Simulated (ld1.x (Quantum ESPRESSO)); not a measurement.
## Cutoff test, antimony, ultrasoft

```json
{
 "Element": "Sb (Z = 51)",
 "Generator": "ld1.x (Quantum ESPRESSO) 7.5",
 "Type": "ultrasoft",
 "Functional": "BLYP",
 "Relativity": "fully relativistic",
 "Frozen core": "[Kr]",
 "Valence charge": "15",
 "Reference configuration": "4d10 5s2 5p2 (charge +1)",
 "Partial waves": "5s (bound): rcut 1.95, rcutus 2.10 bohr; 5s channel at -0.65 Ry: rcut 1.95, rcutus 2.10 bohr; 5p (bound): rcut 1.55, rcutus 1.90 bohr; 5p channel at 1.1 Ry: rcut 1.55, rcutus 1.90 bohr; 4d (bound): rcut 1.40, rcutus 1.60 bohr; 4d channel at -0.15 Ry: rcut 1.40, rcutus 1.60 bohr",
 "Local potential": "all-electron potential smoothed inside 1.70 bohr (lloc = -2)",
 "Core correction": "Bessel-smoothed model core inside 1.55 bohr",
 "Augmentation charge": "PSQ, radius 1.55 bohr"
}
```

Open shells are filled in proportion to 2j + 1 (rel_dist='average').

The pseudo-atom Hamiltonian at the reference potential is diagonalised in spherical Bessel functions j_l(qr) that vanish at 20 bohr, with q² up to the cutoff. All-electron valence levels (Ry): 5s -1.5100, 5p1/2 -0.9119, 5p3/2 -0.8574, 4d3/2 -3.1228, 4d5/2 -3.0310.

Task: How do the lowest levels (Ry) of each channel move with the cutoff, and are there ghosts?

Result:

```csv
cutoff (Ry),s #1,s #2,p1/2 #1,p3/2 #1,d3/2 #1,d3/2 #2,d5/2 #1,f #1,Σ f·Δε (mRy)
8,-1.5093,-0.3459,-0.9045,-0.8474,-1.3827,-0.1877,-1.3280,-0.0669,17198.5
15,-1.5098,-0.3463,-0.9115,-0.8569,-2.5505,-0.2245,-2.4631,-0.0670,5698.3
21,-1.5100,-0.3464,-0.9118,-0.8573,-2.9683,-0.2376,-2.8769,-0.0670,1543.6
35,-1.5100,-0.3464,-0.9119,-0.8574,-3.1135,-0.2463,-3.0218,-0.0670,93.0
45,-1.5100,-0.3464,-0.9119,-0.8575,-3.1216,-0.2511,-3.0299,-0.0670,11.4
60,-1.5100,-0.3464,-0.9120,-0.8575,-3.1222,-0.2574,-3.0305,-0.0670,5.6
80,-1.5100,-0.3464,-0.9120,-0.8575,-3.1227,-0.2578,-3.0309,-0.0670,1.1
110,-1.5101,-0.3464,-0.9120,-0.8575,-3.1228,-0.2580,-3.0310,-0.0670,0.2
400,-1.5101,-0.3464,-0.9120,-0.8575,-3.1228,-0.2580,-3.0310,-0.0670,0.0
```

Result: no extra level below or beside the all-electron valence levels (s, p1/2, p3/2, d3/2, d5/2, f tested); 10 mRy is reached at 50 Ry and 1 mRy at 90 Ry.

The run behind this needed 2.5 s of wall time on one thread (processor not recorded).
